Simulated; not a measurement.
Species: He+. Configuration: 1s1.

All-electron calculation, scalar-relativistic Kohn-Sham, PBE, spin-polarised, spherical densities, finite nucleus; open shells are filled with parallel spins first; Gaussian nuclear charge, rms radius 1.6755 fm. Program: a radial shooting solver on a logarithmic mesh with Libxc functionals.

Energy parts (hartree):
total: -1.99388
kinetic: 1.98819
electron-nucleus: -3.98760
Hartree: 0.61904
exchange-correlation: -0.61351

Orbitals (lengths in bohr, moments of r in powers of bohr; <r^-3> diverges for s and p1/2):
orbital  occ.  eigenvalue (hartree)  <r^-3>
1s up       1              -1.54496       -

The highest occupied level is 1s up at -42.041 eV. Spin moment in Bohr magnetons: 1. The electron density at the nucleus is 2.597 e/bohr^3 (large components only).

The run behind this took 0.03 s of wall time on one thread (processor not recorded).
